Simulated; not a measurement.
Reactions of `C[N](C)[Hf]([SeH])([N](C)C)[N](C)C`.

Calculated with an electronic-structure code (gas phase, PBE0-D4/def2-TZVP geometries, no zero-point term in ΔE). CCSD(T)/CBS adds triple-zeta CCSD(T) − MP2 to the extrapolated MP2 energy (def2 sets, frozen cores). This one scheme is used for every species. Elements past krypton have def2 core potentials. For Br, Hf, I, In, Se, Sn outer-core shells are correlated without core-valence functions, which leaves a few kJ/mol of doubt a bond. Scalar relativity is left out up to krypton. Each species was taken in one conformer, which may not be the lowest.

Problem. Order these by ΔE at CCSD(T)/CBS, lowest first. (Estimate.)
A. `C[N](C)[Hf]([SeH])([N](C)C)[N](C)C` + `[CH3][In]([Cl])[Br]` → `C[N](C)[Hf]([Br])([N](C)C)[N](C)C` + `[CH3][In]([Cl])[SeH]`
B. `C[N](C)[Hf]([SeH])([N](C)C)[N](C)C` + `CNCO` → `C[N](C)[Hf]([OH])([N](C)C)[N](C)C` + `CNC[SeH]`
C. `C[N](C)[Hf]([SeH])([N](C)C)[N](C)C` + `[SnH3][I]` → `C[N](C)[Hf]([I])([N](C)C)[N](C)C` + `[SeH][SnH3]`
D. `C[N](C)[Hf]([SeH])([N](C)C)[N](C)C` + `OBF` → `FB[SeH]` + `C[N](C)[Hf]([OH])([N](C)C)[N](C)C`

Solution. A (-0.47 eV), C (-0.28 eV), B (-0.17 eV), D (+0.84 eV).

Largest T1 diagnostic: 0.014, for `C[N](C)[Hf]([OH])([N](C)C)[N](C)C`.

Wall-clock times of runs on species here: PBE0-D4/def2-TZVP vibrational analysis (7 runs), 27 s to 3.6 min each. They ran on 2 to 4 threads of Arm Neoverse V1 (where recorded). Some shared hosts; development build.
